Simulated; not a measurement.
Coupled-cluster diagnostics for (HBe-mu-Me)2 (C2H8Be2).

Geometry of the singlet (PBE0-D4/def2-TZVP):

```tsv
atom	x (Å)	y (Å)	z (Å)
Be1	-0.513	-0.705	0.539
Be2	0.701	0.746	-0.050
C3	-1.087	0.997	0.215
C4	1.006	-1.015	-0.425
H5	-1.130	-1.601	1.335
H6	1.641	1.711	-0.011
H7	-1.991	0.443	-0.084
H8	-1.356	1.580	1.096
H9	-0.925	1.718	-0.602
H10	0.380	-1.836	-0.809
H11	1.826	-1.478	0.123
H12	1.447	-0.561	-1.327
```

Correlated methods freeze 2 core orbitals. Another isomer (singlet) lies 0.34 eV lower at PBE0-D4/def2-TZVP; other spin states weren't run for this one.

Q: Estimate the CCSD(T) correlation energy, the shares of MP2 and (T), T1 and the reference's ⟨S²⟩ for: charge 0, singlet, own geometry in def2-TZVPP; and the rough time on 2 threads of Intel Xeon 6975P-C on a shared host.

A: 
```csv
state,basis,correlation (eV),MP2 share (%),(T) share (%),T1,⟨S²⟩ (pure),wall time
"charge 0, singlet, own geometry",def2-TZVPP,-16.805,88.2,3.0,0.008,0.00 (0.00),27 s
```
Customary marks for T1 are 0.02 (closed shells), 0.045 (open shells) and about 0.05 (3d metals). T1 stays under 0.02 throughout.
